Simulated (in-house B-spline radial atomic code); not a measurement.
Successive ionisation energies of polonium; each step leads to the configuration of the next row (after the last: [Ar] 3d10 4s2 4p1/2(2)). Dirac energy differences include first-order Breit, QED and recoil terms. NIST's values go from ground level to ground level; the uncertainty of those that are theory runs from under 0.1 % in few-electron ions to several per cent in heavy many-electron ones. Computed with a B-spline radial code for spherical atoms: Dirac-Hartree-Fock, jj configuration that fills j = l - 1/2 first, finite nuclei.

A number in brackets counts the electrons of a j subshell.

```csv
ion,configuration,ionisation energy (eV),tabulated value (eV),computed minus tabulated (eV),highest orbital,largest mean radius (bohr)
Po41+,[Kr] 4d3/2(4) 4d5/2(3),2050.2,2052,-1.8,4d5/2,0.36532
Po42+,[Kr] 4d3/2(4) 4d5/2(2),?,?,?,?,?
Po43+,[Kr] 4d3/2(4) 4d5/2(1),?,?,?,?,?
Po44+,[Kr] 4d3/2(4),2280.4,2281,-0.6,4d3/2,0.36019
Po45+,[Kr] 4d3/2(3),?,?,?,?,?
Po46+,[Kr] 4d3/2(2),2412.6,2414,-1.4,4d3/2,0.35656
Po47+,[Kr] 4d3/2(1),2479.7,2480,-0.3,4d3/2,0.35477
Po48+,[Ar] 3d10 4s2 4p6,2739.6,2740,-0.4,4p3/2,0.353
Po49+,[Ar] 3d10 4s2 4p1/2(2) 4p3/2(3),2805.3,2803,2.3,4p3/2,0.35114
Po50+,[Ar] 3d10 4s2 4p1/2(2) 4p3/2(2),2871.4,2873,-1.6,4p3/2,0.3495
Po51+,[Ar] 3d10 4s2 4p1/2(2) 4p3/2(1),2937.9,2938,-0.1,4p3/2,0.34787
```

(1) Fill in the row of Po42+.

(2) Fill in the row of Po43+.

(3) Fill in the row of Po45+.

## Answers

(1) ionisation energy (eV): 2113.2; tabulated value (eV): 2115; computed minus tabulated (eV): -1.8; highest orbital: 4d5/2; largest mean radius (bohr): 0.36359.

(2) ionisation energy (eV): 2176.9; tabulated value (eV): 2177; computed minus tabulated (eV): -0.1; highest orbital: 4d5/2; largest mean radius (bohr): 0.36188.

(3) ionisation energy (eV): 2346.2; tabulated value (eV): 2345; computed minus tabulated (eV): 1.2; highest orbital: 4d3/2; largest mean radius (bohr): 0.35837.

Time and hardware: 12 timed runs behind this needed 0.3 to 0.59 s of wall time each (median 0.46 s), on one thread (processor not recorded).
